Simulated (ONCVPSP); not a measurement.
PBEsol ONCV dataset for Yb, scalar-relativistic all-electron reference.

The input file (ONCVPSP 4.0.1):

```
# ATOM AND REFERENCE CONFIGURATION
# atsym  z   nc   nv     iexc    psfile
  Yb 70.00    9    4  -116133      upf
#
#   n    l    f
    1    0    2.00
    2    0    2.00
    2    1    6.00
    3    0    2.00
    3    1    6.00
    3    2   10.00
    4    0    2.00
    4    1    6.00
    4    2   10.00
    4    3   14.00
    5    0    2.00
    5    1    6.00
    6    0    1.50
#
# PSEUDOPOTENTIAL AND OPTIMIZATION
# lmax
    3
#
#   l,   rc,      ep,       ncon, nbas, qcut
    0    2.35    0.00    4    7    6.30
    1    2.25    0.00    5    8    5.80
    2    1.85    0.09    4    8    6.20
    3    0.75    0.00    4    9   23.80
#
# LOCAL POTENTIAL
# lloc, lpopt,  rc(5),   dvloc0
    3    5    0.75    0.00
#
# VANDERBILT-KLEINMAN-BYLANDER PROJECTORs
# l, nproj, debl
    0    3    1.40
    1    3    2.20
    2    2    2.70
    3    0    1.00
#
# MODEL CORE CHARGE
# icmod, fcfact, rcfact
    3    3.50    1.45
#
# LOG DERIVATIVE ANALYSIS
# epsh1, epsh2, depsh
   -4.00    5.00    0.02
#
# OUTPUT GRID
# rlmax, drl
    6.00    0.01
#
# TEST CONFIGURATIONS
# ncnf
    4
# nvcnf
#   n    l    f
    4
    4    3   14.00
    5    0    2.00
    5    1    6.00
    6    0    2.00
#
    4
    4    3   14.00
    5    0    2.00
    5    1    6.00
    6    0    1.00
#
    4
    4    3   14.00
    5    0    2.00
    5    1    6.00
    6    0    0.00
#
    5
    4    3   14.00
    5    0    2.00
    5    1    6.00
    6    0    1.00
    5    2    1.00
#
```

Command:

```bash
oncvpsp.x < Yb.dat > Yb.out
```

The program printed (shortened: citation, most of the input echo, consistency checks and plot data are left out):

```
[... start of the log left out ...]
       1                      -21.198045     77.79  WARNING - GHOST(-)
   2   1       -1.128458       -1.127959     77.79

       2                       -8.881778     99.99  WARNING - GHOST(-)
   3   2       -0.125549       -0.096183     99.99

 Testing for highly-localized positive-energy ghosts
       l    <radius>/rc     E Basis Diag.   E Cutoff

       0        0.231289        3.226245     47.90  WARNING - GHOST(+)

Test configuration 0

   n   l     f        eae           eps        diff
   1   0  2.0000-2249.98980719
   2   0  2.0000 -381.31193033
   2   1  6.0000 -336.09552678
   3   0  2.0000  -86.02933372
   3   1  6.0000  -72.40209056
   3   2 10.0000  -55.81155842
   4   0  2.0000  -17.00848718
   4   1  6.0000  -12.53568090
   4   2 10.0000   -6.65188928
   4   3 14.0000   -0.23051371   -0.23031473    1.99D-04
   5   0  2.0000   -2.13964033   -2.13963962    7.15D-07
   5   1  6.0000   -1.12845821   -1.12845780    4.17D-07
   6   0  1.5000   -0.23971215   -0.23971175    4.09D-07

    Total energies and differences
      AE_ref= -1.40553411D+04  AE_tst= -1.40553411D+04  dif=  0.00D+00
      PS_ref= -2.48319027D+02  PS_tst= -2.48319027D+02  dif= -2.84D-13
      PSP excitation error=  2.84D-13

Test configuration 1

sratom123: lschfb convergence ERROR n,l,iter=   4   3   2
```

The run stopped because the all-electron bound-state solver failed for one shell.

The run took about 2.5 s on one core of a shared server CPU.
